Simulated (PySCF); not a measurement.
**Basis and Hamiltonian dependence of the electron affinity of Po**

Po⁻ [Xe] 4f14 5d10 6s2 6p5 (2P) → Po [Xe] 4f14 5d10 6s2 6p4 (3P). All values are computed (PySCF 2.14, energy differences of UHF-based or UKS calculations, no spin-orbit coupling). Values in eV.

```tsv
basis	Hamiltonian	functions	UHF	PBE	PBE0	MP2 (valence)	CCSD(T) (valence)	CCSD(T) (valence and next inner shell)
aug-cc-pVDZ-PP with ECP60MDF	ECP	32	0.941	1.966	1.910	1.571	1.621	n/a
aug-cc-pwCVDZ-PP with ECP60MDF	ECP	48	0.935	1.966	1.908	1.570	n/a	1.637
def2-TZVPPD with the def2 core potential (60 electrons)	ECP	59	0.914	1.959	1.896	1.648	1.721	1.755
aug-cc-pVTZ-DK3	spin-free X2C	84	0.921	1.963	1.903	1.697	1.777	n/a
def2-QZVPPD with the def2 core potential (60 electrons)	ECP	91	0.914	1.961	1.897	1.742	1.827	n/a
ANO-RCC-VTZP	spin-free X2C	93	0.891	1.917	1.878	1.628	1.694	1.757
aug-cc-pwCVTZ-PP with ECP60MDF	ECP	96	0.912	1.952	1.892	1.697	1.776	n/a
x2c-TZVPPall with one added diffuse shell each of s, p, d, f type	spin-free X2C	99	0.932	1.969	1.910	1.697	1.776	1.807
aug-cc-pVQZ-PP with one added diffuse shell each of s, p, d, f, g type with ECP60MDF	ECP	117	0.916	1.964	1.899	1.781	n/a	n/a
aug-cc-pVQZ-DK3	spin-free X2C	118	0.922	n/a	n/a	1.781	1.866	n/a
aug-cc-pwCVTZ-DK3	spin-free X2C	125	0.917	1.961	1.900	1.703	1.782	n/a
aug-cc-pwCVTZ-DK3 with one added diffuse shell each of s, d, f type	spin-free X2C	138	0.918	1.961	1.900	1.705	n/a	n/a
aug-cc-pV5Z-PP with ECP60MDF	ECP	139	0.915	n/a	n/a	n/a	n/a	n/a
aug-cc-pwCVQZ-PP with ECP60MDF	ECP	169	0.914	1.959	1.896	1.782	n/a	n/a
```

Extrapolation of MP2 (valence) from aug-cc-pwCVTZ-PP with ECP60MDF and aug-cc-pwCVQZ-PP with ECP60MDF: the correlation parts are 0.785 and 0.868 eV; with the X⁻³ form and unrounded values, (4³ × 0.868 − 3³ × 0.785)/(4³ − 3³) = 0.928 eV, and adding the Hartree-Fock value 0.914 eV of the larger basis gives 1.842 eV.

Extrapolation of CCSD(T) (valence) from aug-cc-pVTZ-DK3 and aug-cc-pVQZ-DK3: the correlation parts are 0.856 and 0.944 eV; with the X⁻³ form and unrounded values, (4³ × 0.944 − 3³ × 0.856)/(4³ − 3³) = 1.008 eV, and adding the Hartree-Fock value 0.922 eV of the larger basis gives 1.929 eV.

Frozen in the all-electron rows: valence: [Xe] 4f14 5d10; valence and next inner shell: [Kr] 4d10 4f14; with a core potential, the same shells as far as they lie outside it.

Spin-orbit coupling is strong in these open shells (close to jj coupling), so the scalar numbers refer to model states.

In most of these bases the highest occupied level of the anion is positive at PBE, so the basis helps to hold the electron.
